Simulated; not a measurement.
Exchange energies: the exact (Fock) value of the Kohn-Sham orbitals and density-functional approximations, in hartree. Species: Os3+ [Xe] 4f14 5d5; Ac+ [Rn] 7s2; Si2+ [Ne] 3s2; Au [Xe] 4f14 5d10 6s1; Zr4+ [Kr]. Method: non-relativistic Kohn-Sham, LDA (Slater exchange, Perdew-Wang correlation), spin-polarised, spherical densities, point nucleus; computed with a radial shooting solver on a logarithmic mesh with Libxc functionals. Every spin shell is full or empty, so the densities are truly spherical. Functionals are evaluated on that one density, not self-consistently.

functional,Os3+,Ac+,Si2+,Au,Zr4+
exact,-316.106,-408.090,-19.7002,-337.981,-109.368
LDA,-304.00,-393.15,-18.065,-325.23,-103.49
PBEsol,-310.52,-400.92,-19.001,-332.04,-106.65
PW86,-315.16,-406.23,-19.840,-336.83,-109.29
WC,-314.30,-405.54,-19.386,-336.03,-108.31
AM05,-304.67,-393.86,-18.284,-325.89,-103.95
SOGGA,-310.49,-400.90,-18.992,-332.01,-106.64
B86b,-316.34,-407.93,-19.742,-338.14,-109.38
G96,-317.79,-409.88,-19.730,-339.70,-109.72
APBE,-317.13,-408.88,-19.849,-338.97,-109.76
TPSS,-315.00,-406.10,-19.768,-336.69,-109.16
SCAN,-316.47,-408.09,-19.757,-338.28,-109.62

Timing: 5 timed runs behind this needed 0.12 to 0.34 s of wall time each (median 0.3 s), on one thread (processor not recorded).
